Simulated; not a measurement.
Relaxation of C₂H₃OSi (7 atoms, charge 1, multiplicity 1), to a largest force component of 0.015 eV/Å in at most 40 steps.

Computed with RKS CAM-B3LYP-D4/6-31G*.

```xyz
7
Properties=species:S:1:pos:R:3
C -0.653 1.007 -0.366
Si 0.654 0.267 0.555
C 1.348 1.846 1.335
O 1.642 2.856 1.718
H -0.843 2.072 -0.361
H -1.331 0.431 -0.987
H 1.449 -0.845 1.018
```

Q: Where does it end, and by what steps?

A: The run converged. Limits of this set-up: the dipole of an ion depends on the origin. After 6 steps the energy has fallen by 0.128 eV; O4 moved furthest, 0.22 Å.

```csv
step,energy less start (eV),largest force component (eV/Å),accepted
0,0.0000,1.449,yes
1,-0.0982,0.574,yes
2,-0.1172,0.294,yes
3,-0.1231,0.217,yes
4,-0.1238,0.350,yes
5,-0.1278,0.023,yes
6,-0.1278,0.010,yes
```

```xyz
7
Properties=species:S:1:pos:R:3
C -0.674 0.966 -0.390
Si 0.618 0.388 0.547
C 1.390 1.921 1.380
O 1.815 2.847 1.851
H -0.936 2.020 -0.439
H -1.298 0.300 -0.982
H 1.351 -0.809 0.945
```

Whether the end is a true minimum wasn't checked by a vibrational analysis.

The run took 19 s on 1 thread of Arm Neoverse V2 (shared host), peak memory 0.14 GiB.
